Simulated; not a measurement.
Reaction (substitution at a C–Si bond): `CCC(=N)[SiH3]` + NH₃ → `CCC(=N)N` + SiH₄

Isolated molecules relaxed with PBE0-D4/def2-TZVP; ΔE leaves out vibrations. CCSD(T)/CBS is the MP2 limit (def2-TZVPP, def2-QZVPP) plus CCSD(T) − MP2 in def2-TZVPP, frozen cores. This one scheme is used for every species. One conformer a species, not always the lowest.

```tsv
species	CCSD(T)/CBS(def2) energy (Eh)
`CCC(=N)[SiH3]`	-463.32794
NH₃	-56.50880
`CCC(=N)N`	-228.37740
SiH₄	-291.46306
```

**Question.** Work out ΔE.

**Answer.** ΔE = (-228.37740) + (-291.46306) − (-463.32794) − (-56.50880) = -0.00372 Eh = -0.10 eV.

Largest T1 diagnostic among the species: 0.012.

The D4 term adds +0.05 eV with B3LYP and +0.03 eV with PBE0; it sums over pairs of atoms, weighted by their polarisabilities, and B3LYP, whose exchange is more repulsive, gets the larger term. In def2-TZVPP, CCSD(T) changes the Hartree–Fock value by +0.18 eV (the triples alone add +0.02 eV) and MP2 changes it by +0.16 eV.

B3LYP here is the variant with VWN-RPA as its local correlation; programs differ in this.

Wall times of runs on species here (4 to 14 atoms): PBE0-D4/def2-TZVPP single point (4 runs), 0.45 to 5.5 s each; CCSD(T)/def2-TZVPP single point (4 runs), 1 s to 5.4 min each. They ran on 2 to 4 threads of various AMD EPYC and Arm Neoverse processors (where recorded). Some hosts were shared with other jobs. The program was a development build.
